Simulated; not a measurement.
Correlation energies from several functionals, in hartree. Species: Hs+ [Rn] 5f14 6d5 7s2; Sb3+ [Kr] 4d10 5s2; Tc [Kr] 4d5 5s2; Pd [Kr] 4d10; Zn2+ [Ar] 3d10. All-electron calculation, non-relativistic Kohn-Sham, LDA (Slater exchange, Perdew-Wang correlation), spin-polarised, spherical densities, point nucleus. Program: a radial shooting solver on a logarithmic mesh with Libxc functionals. Every spin shell is full or empty, so the densities are truly spherical. Functionals are evaluated on that one density, not self-consistently.

functional      Hs+     Sb3+       Tc       Pd     Zn2+
PW92        -11.620  -4.7273  -3.9376  -4.3410  -2.5723
VWN5        -11.665  -4.7480  -3.9556  -4.3601  -2.5847
PZ          -11.631  -4.7261  -3.9301  -4.3389  -2.5679
PBEsol      -7.8105  -2.9667  -2.4441  -2.7341  -1.5537
LYP         -5.9413  -2.4956  -2.0801  -2.3160  -1.3724
P86         -7.8567  -2.9720  -2.4439  -2.7336  -1.5365
PW91        -7.5081  -2.8368  -2.3246  -2.6061  -1.4757
OP (B88)    -5.8529  -2.4268  -2.0041  -2.2470  -1.3342
TPSS        -7.0165  -2.6240  -2.1473  -2.4146  -1.3613
SCAN        -7.0953  -2.6193  -2.1618  -2.4197  -1.3648

Run times: 5 timed runs behind this took 0.23 to 0.52 s of wall time each (median 0.3 s), on one thread (processor not recorded).
